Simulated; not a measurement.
Computed with an electronic-structure code on PBE0-D4/def2-TZVP structures; ΔE is electronic, products minus reactants. CCSD(T)/CBS adds triple-zeta CCSD(T) − MP2 to the extrapolated MP2 energy (def2 sets, frozen cores). This one scheme is used for every species. Functionals use def2-TZVPP. B3LYP here is the variant with VWN-RPA as its local correlation; programs differ in this. One conformer a species, not always the lowest.

Reaction (formal exchange of groups at the Si–B bond): `B[SiH2]C[SiH3]` + `C=S` → `[SiH3]C[SiH2]C=S` + BH₃

```json
{"level": "PBE-D4", "ΔE (kJ/mol)": "-17.3", "difference from CCSD(T)/CBS": "7.9"}
{"level": "r2SCAN-D4", "ΔE (kJ/mol)": "-21.8", "difference from CCSD(T)/CBS": "3.4"}
{"level": "ωB97X-V", "ΔE (kJ/mol)": "-22.2", "difference from CCSD(T)/CBS": "3.0"}
{"level": "ωB97M-V", "ΔE (kJ/mol)": "-27.0", "difference from CCSD(T)/CBS": "-1.8"}
{"level": "PBE", "ΔE (kJ/mol)": "-10.8", "difference from CCSD(T)/CBS": "14.4"}
{"level": "r2SCAN", "ΔE (kJ/mol)": "-20.0", "difference from CCSD(T)/CBS": "5.2"}
{"level": "PBE0", "ΔE (kJ/mol)": "-13.4", "difference from CCSD(T)/CBS": "11.8"}
{"level": "B3LYP", "ΔE (kJ/mol)": "-16.1", "difference from CCSD(T)/CBS": "9.1"}
{"level": "MP2/def2-TZVPP", "ΔE (kJ/mol)": "-33.6", "difference from CCSD(T)/CBS": "-8.4"}
{"level": "CCSD/def2-TZVPP", "ΔE (kJ/mol)": "-21.0", "difference from CCSD(T)/CBS": "4.2"}
{"level": "CCSD(T)/def2-TZVPP", "ΔE (kJ/mol)": "-23.2", "difference from CCSD(T)/CBS": "2.0"}
{"level": "HF/def2-QZVPP", "ΔE (kJ/mol)": "-20.4", "difference from CCSD(T)/CBS": "4.8"}
{"level": "MP2/def2-QZVPP", "ΔE (kJ/mol)": "-34.8", "difference from CCSD(T)/CBS": "-9.6"}
{"level": "HF/CBS(def2)", "ΔE (kJ/mol)": "-20.4", "difference from CCSD(T)/CBS": "4.8"}
{"level": "MP2/CBS(def2)", "ΔE (kJ/mol)": "-35.6", "difference from CCSD(T)/CBS": "-10.4"}
{"level": "CCSD/CBS(def2)", "ΔE (kJ/mol)": "-23.0", "difference from CCSD(T)/CBS": "2.2"}
{"level": "CCSD(T)/CBS", "ΔE (kJ/mol)": "-25.2", "difference from CCSD(T)/CBS": "0"}
```

Largest T1 diagnostic among the species: 0.016.

The D4 term adds −10.6 kJ/mol with B3LYP and −5.9 kJ/mol with PBE0; it sums over pairs of atoms, weighted by their polarisabilities, and B3LYP, whose exchange is more repulsive, gets the larger term.

CCSD(T)/CBS has its own doubt, a few kJ/mol and more with outer-core shells, so smaller differences from it don't rank the levels.

Wall times of runs on species here (4 to 13 atoms): PBE-D4/def2-TZVPP single point (4 runs), 0.65 to 4 s each on 2 to 4 threads; B97M-V/def2-TZVPP single point (3 runs), 1.1 to 14 s each on 2 to 4 threads; wB97X-V/def2-TZVPP single point (4 runs), 1.3 to 13 s each on 2 to 4 threads; CCSD(T)/def2-QZVPP single point (2 runs), 4.6 to 19 s each on 2 threads; PBE0-D4/def2-TZVP relaxation (4 runs), 2 to 59 s each on 2 to 4 threads; CCSD(T)/def2-TZVPP single point (4 runs), 0.85 s to 4.3 min each on 2 to 4 threads. The processor was Arm Neoverse V1 (where recorded). Some hosts were shared, so the times are rough. The program was a development build.
